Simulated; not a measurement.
Reactions of CH₄GeOSe (`O=C[Se][GeH3]`).

Program: an electronic-structure code. Geometries: PBE0-D4/def2-TZVP. ΔE: electronic, gas phase. CCSD(T)/CBS adds triple-zeta CCSD(T) − MP2 to the extrapolated MP2 energy (def2 sets, frozen cores). This one scheme is used for every species, atoms too. No spin–orbit coupling; open shells (•) take unrestricted orbitals. Spin–orbit coupling would lower the free atoms: a little for C, O; clearly for Ge, Se. Bonds to Ge, Se are less sure, by a few kJ/mol each and by 10 to 20 or more in all where they break to atoms, as the def2 sets lack core-valence functions. Scalar relativity is left out up to krypton. One conformer a species, not always the lowest.

Q: Order these by ΔE at CCSD(T)/CBS, lowest first. (An estimate is asked.)
A. `O=C[Se][GeH3]` → `O=C[SeH]` + `[GeH2]`
B. `O=C[Se][GeH3]` + `OC(F)(F)F` → `FC(F)(F)[O][GeH3]` + `O=C[SeH]`
C. `O=C[Se][GeH3]` + CH₄ → `C[Se][GeH3]` + `C=O`
D. `O=C[Se][GeH3]` + H₂ → `O=C[SeH]` + GeH₄
E. `O=C[Se][GeH3]` + SiH₄ → `[SiH3][Se][GeH3]` + `C=O`
F. `O=C[Se][GeH3]` → C• + Ge• + 4 H• + O• + Se•
G. `O=C[Se][GeH3]` + `C[C](=N)[GeH3]` → `[GeH3][Se][GeH3]` + `CC(=N)C=O`
H. `O=C[Se][GeH3]` + `C[SiH3]` → `C[SiH2][Se]C=O` + GeH₄

A: G (-17.1 kcal/mol), E (-13.4 kcal/mol), H (+0.2 kcal/mol), B (+8.5 kcal/mol), D (+11.7 kcal/mol), C (+15.5 kcal/mol), A (+56.9 kcal/mol), F (+625.7 kcal/mol).

Largest T1 diagnostic: 0.015, for `C=O`.

Wall-clock times of runs on species here (2 to 11 atoms): PBE0-D4/def2-TZVP relaxation (17 runs), 0.15 to 67 s each; PBE0-D4/def2-TZVP vibrational analysis (14 runs), 0.15 s to 3.1 min each. They ran on 2 to 4 threads of various Arm Neoverse and Intel Xeon processors (where recorded). Some hosts were shared, so the times are rough. The program was a development build.
